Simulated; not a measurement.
CH$_{7}$NO$_{2}$Si, singlet: at a first-order saddle point.

in.yaml

```yaml
crystal:
  periodic: [false, false, false]
  atoms:
    - {symbol: H, position_ang: [-0.736407, 1.582533, -0.701050]}
    - {symbol: N, position_ang: [-0.723281, 0.799417, 0.336287]}
    - {symbol: C, position_ang: [0.046378, -0.206663, 0.026838]}
    - {symbol: Si, position_ang: [0.418854, -1.669687, 1.191263]}
    - {symbol: O, position_ang: [0.609064, -0.256957, -1.128727]}
    - {symbol: H, position_ang: [0.235121, 0.738277, -1.684156]}
    - {symbol: O, position_ang: [-0.405395, 1.779816, -1.833052]}
    - {symbol: H, position_ang: [-1.146172, 0.787035, 1.251111]}
    - {symbol: H, position_ang: [-0.057454, -2.918928, 0.551269]}
    - {symbol: H, position_ang: [-0.292631, -1.447066, 2.477991]}
    - {symbol: H, position_ang: [1.882347, -1.733181, 1.420341]}
    - {symbol: H, position_ang: [0.169377, 2.545503, -1.908116]}
basis:
  gaussian: {orbitals: "def2-QZVPP.json"}
correlation: {method: mp2}
```

The basis file named in the input lies beside it (Basis Set Exchange, JSON).

Command:

```bash
dft run in.yaml --threads 8 --pin off --events-out ev --progress --plain --max-ram 19148MiB
```

Output of the program:

```
Functional definition: HF
  name "HF"
  cite "Fock, Z. Phys. 61, 126 (1930) doi:10.1007/BF01340294"
  parent pbe
  exchange = exact_x
  correlation = 0
3084 factors; integrals over basis functions are off by at most 1.1e-3 eV
mean field evaluation 1: about -14557.1147 eV, gradient 4.8e1 eV
mean field evaluation 2: about -14557.2488 eV, gradient 4.8e1 eV
mean field evaluation 4: about -14561.9730 eV, gradient 4.2e0 eV
mean field evaluation 8: about -14562.0434 eV, gradient 3.6e-1 eV
mean field -14562.04383403 eV, -535.1452403930 hartree, gradient 3.7e-6 eV, S^2 0.000000; 0 other end points of the search recorded, 0 dependent functions left out
9 core orbitals not correlated: weight in the atoms' cores, before any rotation towards them, 1.000 or more for the frozen orbitals, at most 0.000 for the correlated occupied ones
reference -14562.04383403 eV, -535.1452403930 hartree; 16, 16 occupied and 483, 483 virtual orbitals, 3084 factors
second order -29.73546672 eV of doubles, -0.00000000 eV of singles
Total energy: -14591.77930075 eV, -536.2379986394 hartree
```

The lines “mean field evaluation” count trial sets of orbitals through the whole run, from several starts and some on an approximate energy, so they need not fall steadily or lie above the final value.

The run took 7 s on 8 CPU threads of an Intel Xeon 6975P-C (shared host), with 3.4 GiB of host memory at its peak.
